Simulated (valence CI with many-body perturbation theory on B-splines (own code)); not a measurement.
# Es XXXIV: magnetic and hyperfine properties of the levels

Computed by valence CI with perturbative core correlation (CI+MBPT): six valence electrons over a frozen Dirac-Fock core [Kr] 4d10 4f14, a basis of 9 s, 9 p, 8 d, 6 f, 3 g, 1 h functions for each j, with the one-electron correlation potential Σ1, the two-electron term Σ2, the three-electron term Σ3, Breit, model QED; selected CI, second order for the rest, scaled by the run's own slope (own B-spline code, finite nucleus).

No measured spectrum was set against this ion. As an estimate, large intervals hold to a few tenths of a per cent, small ones and those within an open d or f shell to about a per cent. Among the levels kept, up to 310 cm⁻¹ of a level comes from second order outside the variational space, and about a tenth of that is noise between levels of different J, which matters for small intervals. The list stops below the first excitations out of the core.

A/g_I is the dipole constant over the nuclear g factor μ/I (μ in nuclear magnetons, uniformly magnetised nucleus), B/Q the quadrupole constant per barn. Both hold the static response of the core; the bare values leave it out. Large factors of s and p1/2 electrons are usually good to 5 to 10 %; those of open d and f shells near neutrality can be off by tens of per cent, and small factors of p3/2, d and f electrons come from cancelling terms and can be off by a factor of two or in sign, in half-filled shells by more. B is blank for J = 1/2, where it vanishes, and for nearly pure S terms. Energies count from the lowest level. Levels with J = 0 are left out.

Levels are named by their leading jj configuration (3d3/2^4 stands for four electrons in 3d with j = 3/2), which in mixed levels can hold well under half, so a name can repeat and another be missing.

| Level | E (eV) | g | A/g_I (MHz) | A/g_I bare | B/Q (MHz/b) | B/Q bare |
| --- | --- | --- | --- | --- | --- | --- |
| (5s^2 5p1/2^2 5p3/2^2) J=2 | 0.00 | 1.340 | 41800 | 38300 | 8700 | 8330 |
| (5s^2 5p1/2 5p3/2^3) J=1 | 111.17 | 1.499 | -140000 | -137000 | -48900 | -46600 |
| (5s^2 5p1/2 5p3/2^3) J=2 | 114.19 | 1.155 | 224000 | 215000 | -107000 | -102000 |
| (5s^2 5p1/2^2 5p3/2 5d3/2) J=2 | 124.86 | 1.048 | 32300 | 30000 | -1900 | -1900 |
| (5s^2 5p1/2^2 5p3/2 5d3/2) J=1 | 127.22 | 1.123 | 26800 | 24600 | -43100 | -40600 |
| (5s^2 5p1/2^2 5p3/2 5d3/2) J=3 | 127.58 | 1.102 | 30800 | 28500 | 101000 | 95600 |
| (5s^2 5p1/2^2 5p3/2 5d5/2) J=4 | 145.81 | 1.259 | 19400 | 17800 | 103000 | 96600 |
| (5s^2 5p1/2^2 5p3/2 5d5/2) J=2 | 148.21 | 1.250 | 20600 | 19300 | -63700 | -60800 |
| (5s^2 5p1/2^2 5p3/2 5d5/2) J=3 | 155.59 | 1.203 | 17300 | 16000 | 301 | -527 |
| (5s^2 5p1/2^2 5p3/2 5d5/2) J=1 | 158.07 | 1.053 | -23200 | -21100 | 12300 | 11300 |
| (5s 5p1/2^2 5p3/2^3) J=2 | 195.69 | 1.486 | 539000 | 517000 | -96200 | -91600 |
| (5s 5p1/2^2 5p3/2^3) J=1 | 204.16 | 1.177 | -440000 | -426000 | -34500 | -32700 |

Run time: the calculation behind this took 6.9 min of wall time on one thread of Intel Xeon at 2.3 GHz. The host was shared with other jobs, which can slow a run.
